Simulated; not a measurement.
Reactions of AlH3O (`[OH][AlH2]`).

Gas-phase electronic energies from the program, PBE0-D4/def2-TZVP geometries. CBS: MP2 limit from def2 TZ/QZ plus the TZ coupled-cluster correction, frozen cores. This one scheme is used for every species. DFT in def2-TZVPP. Elements past krypton have def2 core potentials. For Ga, Ge, I outer-core shells are correlated without core-valence functions, which leaves a few kJ/mol of doubt a bond. Scalar relativity is left out up to krypton. Each species was taken in one conformer, which may not be the lowest. Close contacts that the SMILES don't draw, and that count in the energies: Al···F 2.03 Å in `N[SiH](F)[CH2][AlH2]`; Cl···Al 2.60 Å in `[CH3][Al]([OH])[CH2]Cl`; Cl···Al 2.50 Å in `[CH3][Al]([AlH2])[CH2]Cl`; Al···I 2.94 Å in `C=C(I)[CH2][AlH2]`.

```
                                                                     reaction  CCSD(T)/CBS(def2) (eV)
             `[OH][AlH2]` + `F[SiH2]BC[SiH3]` → `[AlH2][SiH2]BC[SiH3]` + `OF`                    7.01
                 `[OH][AlH2]` + `N[SiH](F)CO` → `N[SiH](F)[CH2][AlH2]` + `OO`                       ?
                                    `[OH][AlH2]` + CH₃OH → `C[O][AlH2]` + H₂O                    0.01
`[OH][AlH2]` + `C=[CH][Ga]([Cl])[Cl]` → `C=[CH][AlH2]` + `[OH][Ga]([Cl])[Cl]`                       ?
                           `[OH][AlH2]` + `COCC=O` → `CO[CH2][AlH2]` + `O=CO`                    1.24
                         `[OH][AlH2]` + `[F][GeH3]` → `[F][GeH2][AlH2]` + H₂O                    1.22
  `[OH][AlH2]` + `[CH3][Al]([OH])[CH2]Cl` → `[CH3][Al]([AlH2])[CH2]Cl` + `OO`                       ?
                           `[OH][AlH2]` + `BBCOC` → `CO[CH2][AlH][OH]` + `BB`                    0.21
                      `[OH][AlH2]` + `C[SiH2]BN` → `C[SiH2]B[NH][AlH2]` + H₂O                    0.69
                         `[OH][AlH2]` + `C=C(C)I` → `C=C(I)[CH2][AlH2]` + H₂O                    1.30
```

**Question.** Fill in the missing values. (Best estimate.)

**Answer.** Computed: `[OH][AlH2]` + `N[SiH](F)CO` → `N[SiH](F)[CH2][AlH2]` + `OO`: +3.46 eV; `[OH][AlH2]` + `C=[CH][Ga]([Cl])[Cl]` → `C=[CH][AlH2]` + `[OH][Ga]([Cl])[Cl]`: +0.96 eV; `[OH][AlH2]` + `[CH3][Al]([OH])[CH2]Cl` → `[CH3][Al]([AlH2])[CH2]Cl` + `OO`: +6.45 eV.

Largest T1 diagnostic: 0.016, for `O=CO`.

Wall-clock times of runs on species here (3 to 15 atoms): PBE0-D4/def2-TZVPP single point (27 runs), 0.2 to 7 s each; PBE0-D4/def2-TZVP relaxation (27 runs), 0.8 s to 3.5 min each; PBE0-D4/def2-TZVP vibrational analysis (19 runs), 0.8 s to 4 min each; CCSD(T)/def2-TZVPP single point (27 runs), 0.3 s to 17 min each. They ran on 2 to 4 threads of various AMD EPYC, Arm Neoverse and Intel Xeon processors (where recorded). Some hosts were shared, so the times are rough. The program was a development build.
